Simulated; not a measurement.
The gradient vanishes at this geometry of S4Si (point group C2).

```xyz
5

S      1.6449    -0.0751     0.4190
S      0.5792     1.5877    -0.2925
Si    -1.4729     1.0701     0.0000
S     -1.3310    -1.0415     0.2925
S      0.5797    -1.5412    -0.4190
```
Charge 0, spin multiplicity 1.

Problem. Minimum or saddle, according to PBE0-D3(BJ)/def2-TZVP, restricted?

Solution. Minimum. Modes (cm⁻¹): 122, 199, 281, 287, 420, 445, 461, 476, 549. The finite-difference Hessian keeps the D3 coordination weights fixed. Another start of this set ends 20.3 kcal/mol lower at this level (planar, 5 bonds (1 S with 1 neighbour, 3 S with 2 neighbours, 1 Si with 3 neighbours); C2v). The multiplicity was held at 1; other spin states were not compared, and one may lie lower.
